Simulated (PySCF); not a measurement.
C₄H₂ClFSe.
Cartesian coordinates in Å at the GFN2-xTB level; atoms count from 1:
```
atom  x, y, z in Å
F1     2.696    0.214    0.218
C2     1.372    0.261    0.091
C3     0.537   -0.802    0.146
C4    -0.822   -0.423   -0.026
Cl5   -2.083   -1.588    0.002
C6    -1.053    0.902   -0.211
Se7    0.518    1.893   -0.190
H8     0.857   -1.816    0.301
H9    -2.010    1.366   -0.356
```

The closed-shell SCF was solved with PySCF and density fitting under several settings on one GFN2-xTB geometry (grid level 2 and gas phase unless stated).

```
      settings  basis functions  SCF cycles      E (Eh)  HOMO (eV)  LUMO (eV)  dipole (D)
 PBE0/pcSseg-1              160          12  -3114.1751      -6.94      -0.95        1.01
PBE0/def2-SVPD              187          12  -3113.8774      -6.96      -1.05        1.00
```

**Question.** Estimate the rows for these settings: (1) PBE0/Sadlej pVTZ, fitting basis def2-universal-jkfit, start guess sap; (2) B3LYP/ANO-RCC-VDZP; (3) KT2/def2-SVPD.

**Answer.** 
| settings | basis functions | SCF cycles | E (Eh) | HOMO (eV) | LUMO (eV) | dipole (D) |
| --- | --- | --- | --- | --- | --- | --- |
| PBE0/Sadlej pVTZ, fitting basis def2-universal-jkfit, start guess sap | 234 | 17 | -3114.5102 | -6.88 | -1.01 | 0.94 |
| B3LYP/ANO-RCC-VDZP | 125 | 13 | -3096.3972 | -6.59 | -1.00 | 0.94 |
| KT2/def2-SVPD | 187 | 14 | -3131.4127 | -5.87 | -1.82 | 0.96 |

**Question.** Over all rows, what range does the HOMO–LUMO gap span?

**Answer.** From 4.05 eV (KT2/def2-SVPD) to 5.99 eV (PBE0/pcSseg-1). The functional of the narrowest has no exact exchange, that of the widest 25 % exact exchange.

**Question.** Compare two rows with the functional PBE0: PBE0/pcSseg-1 and PBE0/def2-SVPD. Which energy is lower, and by how much?

**Answer.** PBE0/pcSseg-1 (160 functions) lies 0.2977 Eh or 187 kcal/mol below PBE0/def2-SVPD (187 functions). The smaller set gives the lower energy; the two sets aren't nested, so the variational bound doesn't order them by size.

Cycle counts include a coarse-grid stage where the run had one. KT2 was designed for NMR shieldings or shifts; total energies of different functionals aren't comparable. ANO-RCC sets were contracted for a scalar-relativistic Hamiltonian, but ran non-relativistically here.

Wall-clock times with 9 atoms in the input: PBE0/pcSseg-1 NMR shielding, 29 s; TDDFT PBE0/def2-SVPD, 33 s; B3LYP/ANO-RCC-VDZP indirect spin-spin coupling, 43 s; KT2/def2-SVPD indirect spin-spin coupling, 65 s; PBE0/Sadlej pVTZ indirect spin-spin coupling, 96 s. They ran on one thread of Intel Xeon Platinum 8259CL. Each time covers all that its run computed. The hosts were shared with other jobs, which can slow a run.
